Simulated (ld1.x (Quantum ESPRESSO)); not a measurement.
# Logarithmic derivatives: americium (Am), TM

* Element: americium (Am)
* Generator: ld1.x (Quantum ESPRESSO) 7.5
* Type: norm-conserving Troullier–Martins (Kleinman–Bylander form)
* Functional: LDA (PZ)
* Relativity: fully relativistic
* Frozen core: [Xe] 4f14 5d10
* Valence charge: 17
* Reference configuration: 5f6 6s2 6p6 6d1 7s2 7p0
* Partial waves: 6s (bound): rc 1.30 bohr; 6p (bound): rc 1.70 bohr; 5f (bound): rc 1.05 bohr; 6d (bound): rc 2.25 bohr
* Local potential: the d channel
* Core correction: none

Open shells are filled in proportion to 2j + 1 (rel_dist='average').

Occupied shells without a wave of their own: 7s. They enter only through the test configuration that unscreens the potential.

The phase is arctan(r·u′/u) with u = r·R(r), unwrapped; energies in Ry, scanned from -6 to 5 Ry. A pole is an energy at which the radial function vanishes at the test radius. The pseudo phase is shifted by a multiple of π to meet the all-electron one at the reference energy, and phase errors are pseudo minus all-electron; the curves can meet again beyond the range given. Levels narrower than the energy grid can be missing from the lists of poles.

Q: For each channel, where are the poles, and over which energies does the pseudopotential scatter like the atom?

A:

```csv
channel,radius (bohr),reference energy (Ry),"poles, all-electron","poles, pseudo",unbroken range about the reference energy with phases within 0.05 rad,phase error 1 Ry above the reference energy (rad)
s,2.44,-3.96,-3.70,"-3.70, 2.47",below -0.5,-0.001
p1/2,2.44,-2.50,-2.02,-2.02,the whole range,+0.001
p3/2,2.44,-1.68,-0.77,-0.78,below 1.7,-0.002
d3/2,2.44,-0.19,1.99,2.08,not even at the reference energy,+0.037
d5/2,2.44,-0.15,2.26,2.08,not even at the reference energy,-0.030
f5/2,2.44,-0.49,-0.27,-0.27,below 1.3,+0.017
f7/2,2.44,-0.40,-0.16,-0.15,below 1.4,+0.017
```

An occupied level of the Bessel-basis test differs from the generator's by 0.03 Ry, so cutoffs and ghosts were not judged. The potential misses its own reference levels by up to 0.4 eV.

Phases in the d3/2 channel:

```
E (Ry)  all-electron  pseudo
 -6.00         1.393   1.392
 -5.48         1.383   1.382
 -4.96         1.371   1.371
 -4.44         1.357   1.357
 -3.92         1.340   1.340
 -3.40         1.318   1.319
 -2.88         1.289   1.290
 -2.36         1.247   1.249
 -1.84         1.181   1.185
 -1.32         1.061   1.074
 -0.80         0.782   0.827
 -0.28        -0.045   0.112
  0.24        -0.995  -0.899
  0.76        -1.329  -1.290
  1.28        -1.469  -1.448
  1.80        -1.549  -1.536
  2.32        -1.605  -1.597
  2.84        -1.651  -1.646
  3.36        -1.695  -1.695
  3.88        -1.744  -1.750
  4.40        -1.805  -1.824
  4.92        -1.894  -1.946
```

Run time: the calculation behind this took 3.1 s on one thread (processor not recorded).
